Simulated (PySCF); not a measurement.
## Telling isomers of C₅H₈O₄ apart by NMR

Computational details: PBE0/pcSseg-1 with gauge-including orbitals, GFN2-xTB geometry, in PySCF 2.14.0 with density-fitted response routines (non-relativistic, single conformer, isolated molecule, fast rotation and ring inversion assumed for equivalent nuclei).

δ = σ(ref) − σ, references computed at the same level: 1H and 13C vs TMS. Where no couplings were computed, multiplicities follow the n + 1 count of equivalent neighbours, and m marks all less simple cases (inequivalent or close neighbours, rings, F or P nearby). Acid and N–H amide carbonyl carbons lie up to 10 ppm further downfield in solution (hydrogen bonding). Shifts are as computed. Against solution values, carbons near 30 ppm lie about +3 ppm off and those near 130 ppm about +5 ppm. Of 1211 compounds with measured shifts, 218 miss one by over three times the rms of a fit or turn the order of signals round; such compounds aren't used in these exercises. OH and NH positions are gas-phase values without hydrogen bonding to other molecules.

(1) Tabulate the signals of `CCOC(=O)C(=O)OC`, `O=C(O)[C@@H]1CCOCO1`, `O=C(O)C1COCOC1`, `COC(=O)COC(C)=O` and their relative energies.

(2) What is the quickest way to tell O=C(O)C1COCOC1 from COC(=O)COC(C)=O?

(3) What is the quickest way to tell O=C(O)[C@@H]1CCOCO1 from O=C(O)C1COCOC1?

(4) What is the quickest way to tell O=C(O)[C@@H]1CCOCO1 from COC(=O)COC(C)=O?

Answers

(1) 
```json
{"SMILES": "CCOC(=O)C(=O)OC", "carbon types": "2×C 1×CH2 2×CH3", "δC": "164.7, 163.6, 64.9, 54.9, 16.1", "δH": "4.56 (q, 2H), 4.04 (s, 3H), 1.34 (t, 3H)", "E rel. (kcal/mol)": "8.4"}
{"SMILES": "O=C(O)[C@@H]1CCOCO1", "carbon types": "1×C 1×CH 3×CH2", "δC": "178.5, 94.9, 76.0, 67.4, 29.9", "δH": "6.58 (br s, 1H), 5.15 (m, 1H), 4.93 (m, 1H), 4.68 (m, 1H), 4.10 (m, 1H), 3.62 (m, 1H), 2.22 (m, 1H), 1.99 (m, 1H)", "E rel. (kcal/mol)": "12.6"}
{"SMILES": "O=C(O)C1COCOC1", "carbon types": "1×C 1×CH 3×CH2", "δC": "176.3, 97.1, 72.1, 43.5", "δH": "6.13 (br s, 1H), 5.24 (m, 1H), 4.82 (m, 1H), 4.36 (m, 2H), 3.86 (m, 2H), 3.11 (m, 1H)", "E rel. (kcal/mol)": "11.8"}
{"SMILES": "COC(=O)COC(C)=O", "carbon types": "2×C 1×CH2 2×CH3", "δC": "177.3, 176.1, 65.9, 54.2, 22.9", "δH": "4.55 (s, 2H), 3.95 (s, 3H), 2.21 (s, 3H)", "E rel. (kcal/mol)": "0.0"}
```

Energies are electronic energies at PBE0/pcSseg-1 on these geometries, without zero-point or thermal terms, each for the one conformer computed, which needn't be the lowest.

(2) Count the carbon signals: 4 against 5. The first has an sp3 CH α to a carbonyl at 43.5 ppm, the second a methyl carbon bonded to O (CH3) at 54.2 ppm. Their most deshielded carbons lie at 176.3 and 177.3 ppm. In the proton spectra the most deshielded non-exchanging signals are 5.24 (m, 1H) and 4.55 (s, 2H).

(3) Count the carbon signals: 5 against 4. The first has an sp3 CH2 in a ring at 29.9 ppm, the second an sp3 CH α to a carbonyl at 43.5 ppm. Their most deshielded carbons lie at 178.5 and 176.3 ppm.

(4) Both give the same number of carbon signals, but DEPT or the intensities differ. The first has an sp3 CH bonded to O, α to a carbonyl at 76.0 ppm, the second a methyl carbon bonded to O (CH3) at 54.2 ppm. Their most deshielded carbons lie at 178.5 and 177.3 ppm. In the proton spectra the most deshielded non-exchanging signals are 5.15 (m, 1H) and 4.55 (s, 2H).

Timing: 4 timed runs behind this (PBE0/pcSseg-1 NMR shielding; inputs of 17 atoms) took 26 s to 2.1 min of wall time each, on one thread of Intel Xeon at 2.5 GHz (where recorded). Some hosts were shared with other jobs.
